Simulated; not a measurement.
Born–Oppenheimer molecular dynamics of BCl₃H₄OSi (10 atoms, charge 0, multiplicity 1). It starts at the highest image of a converged band, a first-order saddle point between two minima.

Computed with RKS LDA/def2-SVP.

```
ensemble                      : NVE (velocity Verlet)
time step                     : 0.5 fs
steps asked                   : 200
starting velocities drawn for : 300 K
seed                          : 4352
```

First frame:

```xyz
10
Properties=species:S:1:pos:R:3
B -0.001 -0.310 -0.012
Cl 0.163 0.068 2.145
Cl 1.335 0.535 -0.787
Cl -1.658 0.069 -0.532
O 0.224 -1.709 0.296
Si -0.757 -2.986 -0.292
H -0.013 -4.222 0.115
H -2.108 -2.939 0.357
H -0.841 -2.855 -1.782
H 0.317 -1.275 1.540
```

What does the run give?

The run went to its last step.

```json
{"steps done": "200", "time covered": "100 fs", "mean temperature over the second half": "391 K", "spread of the potential energy over the second half": "6.9 meV per atom", "mean potential energy of the second half above the start": "-9.3 meV per atom"}
```

The conserved energy stayed within 0.16 meV per atom of its start (net change 0.069 meV per atom), so the integration is sound. The kinetic energy rose, since the run started high on the potential surface and went downhill. It ends in pieces (BCl2H3OSi + ClH), so much of that is their flight and rotation, not heat. A run of 0.1 ps of so small a system gives no equilibrium averages. The orbitals stay closed-shell, which can raise the energy where a bond breaks towards radicals; this wasn't checked here.

What happens to the structure?

Between its relaxed ends the band would form Cl2–H10 and break B1–Cl2, O5–H10. These pairs go: Cl2–H10 1.48 → 1.26 Å, B1–Cl2 2.20 → 3.13 Å, O5–H10 1.32 → 2.53 Å. In the last frame they stand as after the step (other bonds may differ from the relaxed reactants and products). It ends as BCl2H3OSi + ClH. Pairs count as bonded within 1.25 times the sum of covalent radii (0.12 Å more for H–H). The details hang on the random start.

How do temperature and energy run in time?


```csv
time (fs),T (K),potential energy less start (eV),conserved less start (meV/atom)
0,300,0.000,0.00
8.5,137,0.170,0.07
17,128,0.179,0.07
25.5,147,0.160,0.11
34,158,0.148,0.14
42.5,196,0.108,0.09
51,307,-0.007,0.03
59.5,316,-0.016,0.08
68,451,-0.157,-0.02
76.5,484,-0.190,0.04
85,433,-0.138,0.04
93.5,414,-0.117,0.06
```

Time of the run: 2.4 min on 4 threads of Arm Neoverse V2, on a shared host, peak memory 0.17 GiB.
